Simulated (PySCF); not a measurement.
Geometry:
```csv
atom,x (Å),y (Å),z (Å)
Ru1,0.494,1.091,0.365
C2,1.612,1.569,2.281
C3,1.547,0.145,2.119
C4,0.178,-0.241,2.167
C5,-0.607,0.937,2.325
C6,0.288,2.055,2.406
H7,2.522,2.167,2.306
H8,2.398,-0.526,2.015
H9,-0.203,-1.258,2.107
H10,-1.691,0.977,2.407
H11,-0.002,3.095,2.543
C12,1.822,1.130,-0.920
O13,2.665,1.143,-1.702
C14,-0.586,2.177,-0.670
O15,-1.269,2.863,-1.292
Ge16,-0.432,-0.757,-1.011
C17,-2.252,-1.203,-0.413
C18,-0.542,-0.343,-2.928
C19,0.698,-2.357,-0.829
H20,-2.649,-2.043,-1.004
H21,-2.920,-0.339,-0.549
H22,-2.273,-1.489,0.649
H23,-1.184,0.532,-3.106
H24,0.455,-0.130,-3.342
H25,-0.966,-1.201,-3.473
H26,1.713,-2.148,-1.197
H27,0.774,-2.682,0.220
H28,0.281,-3.189,-1.418
```

Geometry: PBE0-D3(BJ)/def2-SVP; GIAO absolute shieldings from PySCF, gas phase, scalar relativity only through the core potential, averaged over equivalent atoms.

At B3LYP/pcSseg-1 (pcSseg-2 on Ge, def2-TZVP on Ru) (377 basis functions):
```csv
atoms,σ (ppm)
C12/C14,-46.4
C2/C3/C4/C5/C6,88.7
C17/C18/C19,171.8
H7/H8/H9/H10/H11,26.48
H20/H21/H22/H23/H24/H25/H26/H27/H28,30.97
O13/O15,-66.5
Ge16,1189.0
```

**Question.** Predict the values at PBE0/pcSseg-1 (pcSseg-2 on Ge, def2-TZVP on Ru) on the same geometry.

**Answer.** 
| atoms | σ at PBE0/pcSseg-1 (pcSseg-2 on Ge, def2-TZVP on Ru) | change |
| --- | --- | --- |
| C12/C14 | -40.6 | +5.8 |
| C2/C3/C4/C5/C6 | 94.7 | +6.0 |
| C17/C18/C19 | 177.7 | +5.9 |
| H7/H8/H9/H10/H11 | 26.30 | -0.18 |
| H20/H21/H22/H23/H24/H25/H26/H27/H28 | 30.87 | -0.10 |
| O13/O15 | -64.5 | +2.0 |
| Ge16 | 1248.2 | +59.2 |

The largest change is at Ge16 (germanium bonded to 3 C, Ru). Cost: 377 basis functions. The order of the carbon signals is the same at both levels.

Ru is described by an effective core potential, so it has no shielding of its own here; spin–orbit effects on the atoms bonded to it, which can be large, are absent, and the values of these neighbours are rough. Relativistic effects, spin–orbit coupling among them, are left out; they matter for Ge and for the light atoms bonded to it. The averaged C atoms aren't alike in the static structure (σ from 77 to 97 ppm); the average presumes fast exchange among these sites.

Cost: of two timed runs behind this (inputs of 28 atoms), the shorter took 71 s of wall time and the longer 88 s, on 2 threads of AMD EPYC 9R45. The hosts were shared with other jobs, which can slow a run.
